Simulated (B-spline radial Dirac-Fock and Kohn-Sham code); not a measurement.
## Magnetic form factor of the 5f shell of Cm¹⁵⁺

System: Cm¹⁵⁺, configuration [Xe] 4f14 5d10 5f1 6s2.

The computed values come from a radial B-spline solver: relativistic Hartree-Fock (Dirac-Fock) wave functions, averaged over the configuration. ⟨j_K⟩ is the integral of the 5f radial density with the spherical Bessel function j_K(4πsr), s = sin θ/λ.

Hund's rules give S = 1/2, L = 3, J = 5/2 for 5f1, so g = 0.857, and the dipole approximation is F = ⟨j0⟩ + C₂⟨j2⟩ with C₂ = (2 − g)/g = 1.333.

| s (Å⁻¹) | ⟨j0⟩ | ⟨j2⟩ | ⟨j4⟩ | ⟨j6⟩ | F (dipole) |
| --- | --- | --- | --- | --- | --- |
| 0 | 1.0000 | 0.0000 | 0.0000 | 0.0000 | 1.0000 |
| 0.07 | 0.9657 | 0.0136 | 0.0001 | 0.0000 | 0.9839 |
| 0.08 | 0.9554 | 0.0177 | 0.0001 | 0.0000 | 0.9790 |
| 0.1 | 0.9311 | 0.0272 | 0.0003 | 0.0000 | 0.9673 |
| 0.12 | 0.9022 | 0.0384 | 0.0006 | 0.0000 | 0.9533 |
| 0.15 | 0.8510 | 0.0578 | 0.0013 | 0.0000 | 0.9280 |
| 0.18 | 0.7920 | 0.0795 | 0.0027 | 0.0001 | 0.8980 |
| 0.22 | 0.7042 | 0.1105 | 0.0056 | 0.0002 | 0.8515 |
| 0.26 | 0.6101 | 0.1416 | 0.0101 | 0.0004 | 0.7989 |
| 0.32 | 0.4669 | 0.1836 | 0.0203 | 0.0013 | 0.7117 |
| 0.39 | 0.3113 | 0.2191 | 0.0371 | 0.0036 | 0.6035 |
| 0.47 | 0.1658 | 0.2361 | 0.0607 | 0.0085 | 0.4807 |
| 0.57 | 0.0444 | 0.2229 | 0.0908 | 0.0189 | 0.3416 |
| 0.7 | -0.0231 | 0.1680 | 0.1187 | 0.0380 | 0.2009 |
| 0.85 | -0.0235 | 0.0922 | 0.1248 | 0.0610 | 0.0994 |
| 1.03 | 0.0094 | 0.0263 | 0.1016 | 0.0781 | 0.0445 |
| 1.25 | 0.0364 | -0.0049 | 0.0578 | 0.0767 | 0.0298 |
| 1.52 | 0.0367 | -0.0020 | 0.0173 | 0.0541 | 0.0341 |

Radial moments of the shell: ⟨r²⟩ = 0.9650, ⟨r⁴⟩ = 1.402, ⟨r⁶⟩ = 2.830 in powers of bohr.
